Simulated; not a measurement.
Species: Th10+. Configuration: [Hg] (the NIST ground configuration).

All-electron calculation, scalar-relativistic Kohn-Sham, SCAN, spin-polarised, spherical densities, finite nucleus; meta-GGA in the generalised Kohn-Sham scheme; Fermi nuclear charge, rms radius 5.7848 fm. Program: a radial shooting solver on a logarithmic mesh with Libxc functionals.

Energy parts (Ry):
| part | energy |
|---|---|
| total | -52829.2329 |
| kinetic | 61522.7110 |
| electron-nucleus | -132403.0400 |
| Hartree | 18952.2983 |
| exchange-correlation | -901.2021 |

Orbitals (lengths in bohr, moments of r in powers of bohr; <r^-3> diverges for s and p1/2; r(90%) holds 90 % of the orbital's charge):
| orbital | occ. | eigenvalue (Ry) | <r^2> | <r^-3> | <r^4> | r(90%) |
|---|---|---|---|---|---|---|
| 1s | 2 | -8096.930 | 0.0002786 | - | 2.203e-07 | 0.0261 |
| 2s | 2 | -1511.966 | 0.004170 | - | 0.00003045 | 0.0924 |
| 2p | 6 | -1267.334 | 0.003689 | 43310 | 0.00002716 | 0.0897 |
| 3s | 2 | -387.2858 | 0.02669 | - | 0.001075 | 0.224 |
| 3p | 6 | -318.6656 | 0.02841 | 10420 | 0.001264 | 0.234 |
| 3d | 10 | -256.7765 | 0.02366 | 1178 | 0.0009771 | 0.220 |
| 4s | 2 | -105.0900 | 0.1239 | - | 0.02197 | 0.474 |
| 4p | 6 | -82.55398 | 0.1438 | 2707 | 0.03018 | 0.514 |
| 4d | 10 | -59.02661 | 0.1578 | 278.3 | 0.03845 | 0.548 |
| 4f | 14 | -33.93536 | 0.1605 | 61.28 | 0.04648 | 0.575 |
| 5s | 2 | -30.46611 | 0.5420 | - | 0.4107 | 0.983 |
| 5p | 6 | -23.57222 | 0.6805 | 621.7 | 0.6570 | 1.11 |
| 5d | 10 | -15.97781 | 0.9295 | 53.45 | 1.275 | 1.31 |
| 6s | 2 | -11.84050 | 2.194 | - | 6.510 | 1.96 |

The highest occupied level is 6s at -161.10 eV. The electron density at the nucleus is 5.726e+06 e/bohr^3 (large components only). Summed over all electrons, <r^2> = 24.28 bohr^2, which gives a Langevin (diamagnetic) susceptibility term of -19.2 x 10^-6 cm^3/mol.

Empty levels of this run are not shown, since the potential may be unsettled where no density lies.

Cost: the calculation behind this needed 0.36 s of wall time on one thread (processor not recorded).
